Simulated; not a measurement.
`C=[N][GeH]([F])[Cl]` + H–F → `[F][GeH]([F])[Cl]` + `C=N` at 400 K and 1 bar (ligand exchange at a Ge–N bond).

Computed with an electronic-structure code on PBE0-D4/def2-TZVP structures; ΔE is electronic, products minus reactants. CCSD(T)/CBS adds triple-zeta CCSD(T) − MP2 to the extrapolated MP2 energy (def2 sets, frozen cores). This one scheme is used for every species. For Ge outer-core shells are correlated without core-valence functions, which leaves a few kJ/mol of doubt a bond. Scalar relativity is left out up to krypton. Each species was taken in one conformer, which may not be the lowest.

```
              species  CCSD(T)/CBS energy (Eh)  H − E (kJ/mol)  S (J/(mol·K))
`C=[N][GeH]([F])[Cl]`              -2730.30204           142.7          379.0
                  H–F               -100.39570            36.5          182.2
  `[F][GeH]([F])[Cl]`              -2736.19042            61.4          338.7
                `C=N`                -94.52360           119.4          238.9
```

H − E and S are ideal-gas, rigid-rotor, harmonic terms from PBE0-D4/def2-TZVP, for one conformer and one mirror image of each species. 1 Eh = 2625.50 kJ/mol, R = 8.31446 J/(mol·K).

Task: By hand: ΔE, ΔH, ΔS and ΔG.

Result: ΔE = (-2736.19042) + (-94.52360) − (-2730.30204) − (-100.39570) = -0.01628 Eh = -42.7 kJ/mol. Δ(H − E) = 61.4 + 119.4 − 142.7 − 36.5 = 1.6, so ΔH = -41.1 kJ/mol. ΔS = 338.7 + 238.9 − 379.0 − 182.2 = 16.4 J/(mol·K). ΔG = -41.1 − 400 × (16.4)/1000 = -47.7 kJ/mol.

Task: By hand: the equilibrium constant, and the temperature at which ΔG would vanish if ΔH and ΔS stayed fixed.

Result: log₁₀ K = −ΔG/(RT ln 10) = 6.2. ΔH and −TΔS have one sign here, so there is no such temperature.

ΔH outweighs TΔS. A doubt of 5 kJ/mol in ΔE shifts log₁₀ K by 0.7 here. Other conformers and mirror images would add mixing entropy, several J/(mol·K) or more a flexible species. These are equilibria of isolated gas molecules and say nothing of rates. Largest T1 diagnostic: 0.012 (customary marks: 0.02 for closed shells, 0.045 for open ones).

Wall times of runs on species here (2 to 8 atoms): PBE0-D4/def2-TZVP relaxation (4 runs), 0.76 to 28 s each; PBE0-D4/def2-TZVP vibrational analysis (4 runs), 1.2 to 76 s each. They ran on 2 to 4 threads of Intel Xeon 6975P-C (where recorded). Some hosts were shared with other jobs. The program was a development build.
